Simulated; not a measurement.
Species: Hs IV. Configuration: [Rn] 5f14 6d4 7s1 (the NIST ground configuration).

Method: Dirac Kohn-Sham, PBE, spin-unpolarised, spherical densities, point nucleus; open shells are shared between the two j in proportion to 2j + 1; computed with a radial shooting solver on a logarithmic mesh with Libxc functionals.

Energy parts (eV):
total: -1169076.27
kinetic: 1633002.44
electron-nucleus: -3202515.28
Hartree: 418223.46
exchange-correlation: -17786.88

Orbitals (lengths in bohr, moments of r in powers of bohr):
orbital  occ.  eigenvalue (eV)   <1/r>  small-component weight
1s1/2       2        -174528.8   173.9                1.90e-01
2s1/2       2        -34863.45   45.85                4.63e-02
2p1/2       2        -33734.17   45.50                4.65e-02
2p3/2       4        -24867.11   27.52                3.59e-02
3s1/2       2        -9256.070   16.13                1.62e-02
3p1/2       2        -8754.207   15.95                1.61e-02
3p3/2       4        -6627.092   11.16                1.30e-02
3d3/2       4        -5907.393   11.06                1.29e-02
3d5/2       6        -5529.298   10.30                1.22e-02
4s1/2       2        -2605.094   6.859                6.23e-03
4p1/2       2        -2371.217   6.716                6.11e-03
4p3/2       4        -1774.275   5.086                4.91e-03
4d3/2       4        -1428.279   4.917                4.68e-03
4d5/2       6        -1328.718   4.647                4.43e-03
4f5/2       6        -873.5988   4.427                4.08e-03
4f7/2       8        -844.7773   4.326                3.97e-03
5s1/2       2        -669.3914   3.144                2.29e-03
5p1/2       2        -569.1116   3.019                2.18e-03
5p3/2       4        -403.7501   2.387                1.69e-03
5d3/2       4        -262.8029   2.177                1.46e-03
5d5/2       6        -239.0649   2.065                1.36e-03
5f5/2       6         -76.5651   1.651                9.13e-04
5f7/2       8         -72.0671   1.606                8.74e-04
6s1/2       2        -136.4304   1.358                6.31e-04
6p1/2       2        -102.9804   1.236                5.36e-04
6p3/2       4         -71.8507  0.9698                3.65e-04
6d3/2     1.6         -35.4583  0.7281                2.07e-04
6d5/2     2.4         -32.9558  0.6855                1.85e-04
7s1/2       1         -33.4959  0.5411                1.22e-04
7p1/2       0         -25.6335  0.4668                9.24e-05
7p3/2       0         -20.9702  0.3896                6.91e-05

The highest occupied level is 6d5/2 at -32.956 eV. For comparison, the ionisation energy in NIST's Atomic Spectra Database is 37.7 eV (semi-empirical). In exact Kohn-Sham theory the highest level is minus the ionisation energy, but local and semilocal functionals leave it too shallow, through self-interaction and a potential that decays too fast; potentials with the right tail come closer.

Beside tabulated values, note that spin-unpolarised runs miss the spin-polarisation part of the exchange energy of open shells.

Timing: the run behind this took 0.22 s on one thread (processor not recorded).
